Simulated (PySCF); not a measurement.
## Finite-field polarisability of Ca⁺ (calcium, charge +1)

[Ar] 4s1, 2S determinant. Calculation: PySCF 2.14, in def2-QZVPPD; the non-relativistic Hamiltonian (point nucleus). Frozen: [Ne]. Energy changes in a uniform field (μhartree):

```json
{"axis": "x", "F (au)": "0.0014", "HF": "-96.293", "MP2": "-72.361", "CCSD": "-78.046", "CCSD(T)": "-76.455"}
{"axis": "x", "F (au)": "0.0028", "HF": "-385.168", "MP2": "-289.723", "CCSD": "-312.302", "CCSD(T)": "-305.954"}
```

(1) Derive α along x at CCSD(T) from the two fields.

(2) And the mean polarisability at each level?

Results:

(1) With ΔE = −αF²/2 − γF⁴/24, α = −(16 ΔE(F) − ΔE(2F))/(6F²) = 78.00 bohr³.

(2) HF 98.26, MP2 73.81, CCSD 79.63, CCSD(T) 78.00 bohr³.
